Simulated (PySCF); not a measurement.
Job file and geometry (Å, from PBE0-D3(BJ)/def2-SVP) of an NMR shielding run on `[Br][Hf+]1234([Br])([Br])<-[cH]5[cH]->1[cH]->2[cH-]->3[cH]->45`, C5H5Br3Hf, GIAO wB97X-D/pcSseg-1 Hf:def2-TZVP NMR shielding, core potentials past Kr, else non-relativistic, gas phase (PySCF 2.14.0, density-fitted response routines); density fitting, a coarse starting grid and PySCF grid level 2 are the driver's defaults:

```
$ OMP_NUM_THREADS=1 python probes_run.py task.json out

{"job": {"kind": "nmr", "xc": "wB97X-D", "basis": {"default": "pcSseg-1", "Hf": "def2-TZVP"}, "pop": false}, "charge": 0, "multiplicity": 1}
Hf     0.082182     0.000070    -1.330329
C     -1.250307    -0.090377     0.766490
C     -0.504086     1.113313     0.825338
C      0.867211     0.772730     0.905607
C      0.968798    -0.642976     0.910974
C     -0.339027    -1.175517     0.829291
H     -2.333311    -0.169584     0.670483
H     -0.912918     2.121647     0.788052
H      1.702128     1.472363     0.936737
H      1.894692    -1.215796     0.949218
H     -0.601245    -2.231869     0.796244
Br     2.436854     0.001919    -2.175462
Br    -1.014880     1.966324    -2.415333
Br    -1.015511    -1.966057    -2.414081
```

Problem. What does the program print?

Solution. 
```
coarse grid: 69096 points
cycle   1  E = -7963.5322971153  dE = -2.093e+01  |g| = 1.249e+00  |ddm| = 6.929e+00
cycle   2  E = -7963.5649684180  dE = -3.267e-02  |g| = 6.340e-01  |ddm| = 1.146e+00
cycle   3  E = -7963.6010871034  dE = -3.612e-02  |g| = 2.748e-01  |ddm| = 6.864e-01
cycle   4  E = -7963.6189107247  dE = -1.782e-02  |g| = 4.846e-02  |ddm| = 3.236e-01
cycle   5  E = -7963.6195871606  dE = -6.764e-04  |g| = 7.895e-03  |ddm| = 5.332e-02
cycle   6  E = -7963.6196029332  dE = -1.577e-05  |g| = 2.952e-03  |ddm| = 1.268e-02
cycle   7  E = -7963.6196056107  dE = -2.678e-06  |g| = 6.089e-04  |ddm| = 4.860e-03
final grid: 137496 points
cycle   8  E = -7963.6225465064  dE = -2.378e-04  |g| = 3.572e-03  |ddm| = 1.185e-01
cycle   9  E = -7963.6225495521  dE = -3.046e-06  |g| = 1.758e-03  |ddm| = 1.021e-02
cycle  10  E = -7963.6225500590  dE = -5.069e-07  |g| = 1.435e-03  |ddm| = 2.733e-03
cycle  11  E = -7963.6225506193  dE = -5.603e-07  |g| = 2.043e-04  |ddm| = 2.018e-03
cycle  12  E = -7963.6225506291  dE = -9.739e-09  |g| = 7.334e-05  |ddm| = 3.263e-04
cycle  13  E = -7963.6225506311  dE = -1.988e-09  |g| = 2.071e-05  |ddm| = 1.773e-04
cycle  14  E = -7963.6225506312  dE = -1.728e-10  |g| = 7.625e-06  |ddm| = 3.961e-05
converged SCF energy = -7963.6225506312

GIAO shielding tensors (ppm)
atom      isotropic    diamagn.    paramagn.     s11        s22        s33       span
  0 Hf         nan         nan         nan        nan        nan        nan        nan
  1 C       65.540     252.291    -186.752     -0.008     36.786    159.841    159.849
  2 C       60.893     252.075    -191.182    -11.431     32.995    161.116    172.547
  3 C       64.411     252.352    -187.941     -3.109     36.136    160.205    163.314
  4 C       63.374     252.279    -188.905     -5.741     35.405    160.459    166.200
  5 C       61.602     252.135    -190.533     -9.937     33.792    160.953    170.890
  6 H       24.801      30.626      -5.824     22.947     24.222     27.235      4.288
  7 H       24.276      30.960      -6.684     22.112     24.498     26.219      4.107
  8 H       24.668      30.669      -6.001     22.673     24.325     27.006      4.332
  9 H       24.544      30.739      -6.195     22.487     24.386     26.760      4.272
 10 H       24.347      30.901      -6.554     22.194     24.481     26.365      4.171
 11 Br    1904.156    3126.020   -1221.865   1064.549   2062.380   2585.539   1520.990
 12 Br    1929.024    3125.731   -1196.707   1097.929   2061.368   2627.776   1529.846
 13 Br    1917.044    3125.825   -1208.781   1085.127   2056.060   2609.946   1524.820
```

Problem. Turn these shieldings into chemical shifts. Shifts are taken against calculated references (same method and geometry level): ¹³C (184.54 ppm) and ¹H (31.38 ppm) vs TMS; ⁷⁹Br (2576.00 ppm) against HBr.

Solution. Averaging equivalent atoms: C 1/2/3/4/5: 121.4; H 6/7/8/9/10: 6.85; Br 11/12/13: 659 ppm. No reference was computed at this level for Hf. 

Hf is described by an effective core potential, so it has no shielding of its own here; spin–orbit effects on the atoms bonded to it, which can be large, are absent, and the values of these neighbours are rough. Relativistic effects, spin–orbit coupling among them, are left out; they matter for Br and for the light atoms bonded to it. The averaged Br atoms aren't alike in the static structure (σ from 1904 to 1929 ppm); the average presumes fast exchange among these sites.

Size and cost of the density-fitted run: 273 basis functions, 98 s wall time on 1 thread of an Intel Xeon 6975P-C, shared host; peak memory 1.6 GiB.
